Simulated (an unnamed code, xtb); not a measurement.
Breaking the B1–H2 bond in BH2I (SMILES BI) (multiplicity 1 held, fragments rigid). Energies count from the point at 1.183 Å.
Geometry at that point (charge 0, multiplicity 1):
```xyz
4

B     -1.007    -1.528     0.263
H     -0.625    -2.305     1.069
H     -1.987    -1.659    -0.386
I      0.144     0.219    -0.038
```

```csv
level,energy at R = 3.784 Å (eV),cost
GFN2-xTB,5.475,-
R-HF/def2-SVP,7.640,-
U-HF/def2-SVP,3.794,-
U-MP2/def2-SVP,4.473,-
U-SCS-MP2/def2-SVP,4.571,-
U-CCSD/def2-SVP,4.559,-
R-CCSD(T)/def2-SVP,4.234,-
U-CCSD(T)/def2-SVP,4.558,-
R-CCSDT/def2-SVP,4.557,-
R-CCSDT(Q)/def2-SVP,4.524,-
"CASSCF(2,2)/def2-SVP",4.174,-
"FIC-NEVPT4(SD) on CASSCF(2,2)/def2-SVP",4.534,×1
"FIC-MRCISD on CASSCF(2,2)/def2-SVP",4.517,-
"FIC-MRCISD+Q on CASSCF(2,2)/def2-SVP",4.541,×1
```

The rows run from 3.794 (U-HF/def2-SVP) to 7.640 eV (R-HF/def2-SVP). In def2-SVP the value moves U-HF 3.794, U-MP2 4.473, U-CCSD 4.559, U-CCSD(T) 4.558, a shift of 0.763 from U-HF to U-CCSD(T). R-CCSD(T), at 4.234 eV against 4.557 for R-CCSDT, falls too low because perturbative triples on a closed-shell reference break down at so long a bond: this is a failure of the method, not the bond's true energy.

Restricted levels (R-, RO-) in cc, def2 and unpolarised 6-31G sets keep to the state of the molecule at rest. Unrestricted levels (U-) break spin symmetry where that is lower. Active spaces are followed from a long bond inwards. Curves can end on different states.

Correlated levels freeze the cores. Filled d and f shells under p-block atoms count as core.

Doubts at one or more of the structures used: a restricted determinant that unrestricted orbitals would lower (R-HF/def2-SVP, R-CCSD(T)/def2-SVP, R-CCSDT/def2-SVP, R-CCSDT(Q)/def2-SVP); a spin-contaminated determinant (U-HF/def2-SVP, U-MP2/def2-SVP, U-SCS-MP2/def2-SVP, U-CCSD/def2-SVP, U-CCSD(T)/def2-SVP); other coupled-cluster roots lie near (R-CCSD(T)/def2-SVP, R-CCSDT/def2-SVP, R-CCSDT(Q)/def2-SVP); T1 above 0.05 (R-CCSD(T)/def2-SVP, R-CCSDT/def2-SVP, R-CCSDT(Q)/def2-SVP).

The values were computed with the unnamed code with Gaussian orbitals; xtb for the GFN methods.  In def2 rows elements past Kr take small-core potentials, without spin–orbit coupling. The GFN methods have no spin term and hold the electronic entropy of 300 K.

Costs are rough ratios of core time to FIC-NEVPT4(SD) on CASSCF(2,2)/def2-SVP (about 1.7 s over the structures, on one shared machine); a dash marks a level with no comparable run of its own.
